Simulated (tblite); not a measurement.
Compound: C4H9NO2Si2.
Bonds: Si1–C2, C2–C3, C3–N4 (aromatic), N4–O5 (aromatic), O5–C6 (aromatic), C6–C7 (aromatic), C7–O8, O8–Si9, C3–C7 (aromatic). Hydrogens: H10, H11, H12 on Si1; H13, H14 on C2; H15 on C6; H16, H17, H18 on Si9.

Structure optimised with GFN2-xTB, isolated species.

(1) Give the optimised bond lengths and angles.

## Answers

(1) 
```tsv
bond	length (Å)	order
Si1–C2	1.913	single
C2–C3	1.471	single
C3–N4	1.306	aromatic
N4–O5	1.357	aromatic
O5–C6	1.343	aromatic
C6–C7	1.363	aromatic
C7–O8	1.338	single
O8–Si9	1.630	single
C3–C7	1.432	aromatic
Si1–H10, Si1–H11, Si1–H12	1.463	single
C2–H13, C2–H14	1.089	single
C6–H15	1.070	single
Si9–H16	1.453	single
Si9–H17, Si9–H18	1.464	single
```

Bonds in one row agree within 0.01 Å and their mean is given. Orders are formal, as drawn. A selection of angles:
```tsv
angle	degrees
C2–Si1–H10	108.8
C2–Si1–H11	107.2
H10–Si1–H11	110.9
H10–Si1–H12	110.2
Si1–C2–C3	110.1
Si1–C2–H13	109.3
Si1–C2–H14	110.5
C3–C2–H13	109.1
H13–C2–H14	108.8
C2–C3–N4	124.0
C2–C3–C7	126.5
N4–C3–C7	109.5
C3–N4–O5	108.1
N4–O5–C6	109.1
O5–C6–C7	109.3
O5–C6–H15	117.8
C7–C6–H15	133.0
C6–C7–O8	131.0
C3–C7–C6	104.0
C3–C7–O8	125.0
C7–O8–Si9	131.4
O8–Si9–H16	98.0
O8–Si9–H17	110.4
H16–Si9–H17	114.4
H17–Si9–H18	109.0
```

Dihedral angles: Si1–C2–C3–N4 104° (anticlinal); C6–C7–O8–Si9 1° (synperiplanar). The mirror-image conformer, all signs reversed, is as good.

Si1 (SiH3 silicon) is tetrahedral (angles from 107.2° to 110.9°). Of the pairs four or more bonds apart, Si9···H15 is among the closest relative to their van der Waals radii: 3.31 Å, 100 % of the sum of Bondi's values. The 3 C–C bonds span 1.363 Å (C6–C7, aromatic) to 1.471 Å (C2–C3, drawn single), a spread of 0.108 Å. Si9 (oxygen-bound silicon) is distorted tetrahedral (angles from 98.0° to 114.4°). The 5-membered ring C3–N4–O5–C6–C7 has internal angles of 104.0° to 109.5° (sum 540°, against 540° for a flat polygon); it is planar, 0.00 Å rms from its mean plane, widest ring torsion 0°.

Point group: C1 (no symmetry element, even within 0.4 Å). Its GFN2-xTB frequencies are all real (lowest 32 cm⁻¹). One conformer, not necessarily the lowest.

On one thread of an Arm Neoverse N1, shared host with 64 logical CPUs at a one-minute load of 59, this took 0.75 s. That covers the optimisation of the geometry.

All values are computed, not measured.
